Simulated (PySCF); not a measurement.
C2H3AlF3N (SMILES CC#N.[F][Al]([F])[F]), singlet, geometry from GFN2-xTB (such geometries of metal compounds can be far from the true shape).

Here is a job for PySCF.
```python
from pyscf import gto, scf, dft, solvent

mol = gto.M(
    atom='''
Al    0.354167    0.997786   -0.203028
F     1.939420    0.664207   -0.505003
F    -0.009493    1.710548    1.237532
F    -0.602389    1.365283   -1.493545
C    -1.130942   -3.186172    0.648316
C    -0.665005   -1.873500    0.381216
N    -0.289351   -0.815182    0.165872
H    -1.788720   -3.168315    1.517729
H    -0.281304   -3.839541    0.848548
H    -1.680856   -3.559393   -0.216074
''',
    basis='6-31g',
    charge=0,
    spin=0,
    verbose=3,
)

mf = dft.RKS(mol)
mf.xc = 'pbe'
mf = mf.PCM()
mf.with_solvent.method = 'IEF-PCM'
mf.with_solvent.eps = 35.688
mf.with_solvent.vdw_scale = 1.1
mf.kernel()
```

**Question.** Give the HOMO-LUMO gap at the level PBE/6-31G, IEF-PCM(acetonitrile) (PySCF).

**Answer.** 6.98 eV

**Question.** What HOMO energy does PBE/6-31G, IEF-PCM(acetonitrile) give?

**Answer.** -8.21 eV

**Question.** Estimate the Mulliken (on the basis functions themselves) charges in atom order that PBE/6-31G, IEF-PCM(acetonitrile) returns for this input.

**Answer.** Al1 1.35, F2 -0.53, F3 -0.53, F4 -0.53, C5 -0.51, C6 0.29, N7 -0.35, H8 0.27, H9 0.27, H10 0.27

**Question.** Estimate the number of basis functions that PBE/6-31G, IEF-PCM(acetonitrile) returns for this input.

**Answer.** 73
